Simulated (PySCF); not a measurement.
# Static response to an electric field

Species: C₆H₇BrNPS.
SMILES with atom numbers: `[CH3:1][S:2][c:3]1[c:4]([Br:5])[n:6][cH:7][p:8][c:9]1[CH3:10]` (hydrogens: H11, H12, H13 on C1; H14 on C7; H15, H16, H17 on C10)

Structure used (PBE0-D3(BJ)/def2-SVP), in Å, numbered top down from 1:
```xyz
17
C6H7BrNPS angstrom
C     -2.6338    0.1112    0.0919
S     -1.3169    0.8167    1.1162
C      0.0907   -0.0987    0.5200
C      0.2971   -1.4495    0.8925
Br    -0.9608   -2.3014    2.0348
N      1.2964   -2.2177    0.5358
C      2.2781   -1.7838   -0.2395
P      2.4803   -0.1970   -0.9210
C      1.0288    0.5633   -0.2881
C      0.8273    2.0013   -0.6740
H     -2.7594   -0.9618    0.2935
H     -2.4398    0.2829   -0.9758
H     -3.5536    0.6394    0.3800
H      3.0548   -2.5288   -0.4633
H     -0.1476    2.1410   -1.1655
H      0.8218    2.6507    0.2147
H      1.6227    2.3438   -1.3516
```

Level: wB97X-D/def2-SVPD (PySCF), static field, nuclei fixed, core orbitals frozen in the response. The polarisability tensor in these axes (au):

```
x   167.44  -2.77 -33.08
y    -2.77 148.40 -20.02
z   -33.08 -20.02 121.94
```

Q: Diagonalise the tensor; give its mean and Δα, where Δα² is half the sum of the squared differences of the eigenvalues.

A: Principal values 97.39, 154.15 and 186.25 au; mean 145.93 au = 21.62 Å³ = 24.06 × 10⁻⁴⁰ C²·m²/J; Δα = 77.94 au (53 % of the mean).

Q: What is the dipole moment, and where does it point?

A: (-0.76, 1.74, -1.83) D, 2.63 D in size, pointing from the negative to the positive side. Measured along this direction, the outermost atoms are Br5 at the negative end and H15 at the positive end.

Q: Rayleigh depolarisation ratio (linearly polarised light, static tensor)?

A: ρ = 3Δα²/(45ᾱ² + 4Δα²) = 18224.5/(958263 + 24299.3) = 0.0185.

Q: What would n − 1 = 2πNα be for an ideal gas of these molecules at 298.15 K and 1 atm, electronic part alone?

A: N = p/kT = 2.4615 × 10¹⁹ cm⁻³, so n − 1 = 2π × N × 21.62 × 10⁻²⁴ cm³ = 3344 × 10⁻⁶ at long wavelengths, for an ideal gas.

Q: Sum over states: ᾱ = Σ f/ω², ω in Eh. What share falls to these 10 lowest TDDFT singlets (eV, f)? 3.83, 0.0034; 4.08, 0.0073; 4.50, 0.0060; 4.62, 0.0321; 4.85, 0.0080; 4.86, 0.1955; 5.53, 0.0151; 5.65, 0.0188; 5.73, 0.0273; 5.79, 0.1800.

A: They add up to 13.61 au, 9.3 % of the 145.93 au; the largest single term is 6.13 au, from the state at 4.86 eV. Terms in order: 0.17, 0.33, 0.22, 1.11, 0.25, 6.13, 0.37, 0.44, 0.62, 3.97 au. Higher excitations give the rest. The strengths listed sum to 0.493.

Q: Orientational against electronic polarisability at 298 K (dilute gas, rigid molecules)?

A: In Gaussian units μ²/3kT = 56.22 Å³ against 21.62 Å³, a ratio of 2.60; the Debye molar polarisation (4π/3)N_A(α + μ²/3kT) is 196.4 cm³/mol, leaving out the vibrational part.

Q: What molar refraction does this α imply?

A: Lorentz–Lorenz: R = (4π/3)N_A α = 2.5225 cm³/(mol·Å³) × 21.62 Å³ = 54.5 cm³/mol, in the limit of long wavelengths.

Geometry: PBE0-D3(BJ)/def2-SVP, one conformer, isolated molecule. The calculation is non-relativistic, for bromine too.

wB97X-D is run here without its empirical dispersion term; that term would change no orbital, density or response property at a fixed geometry.

The TDDFT wB97X-D/def2-SVPD run behind this (17 atoms in its input) needed 19 min (wall time) on one thread of Arm Neoverse N1, with a peak memory of 1.4 GiB. The host was shared with other jobs.
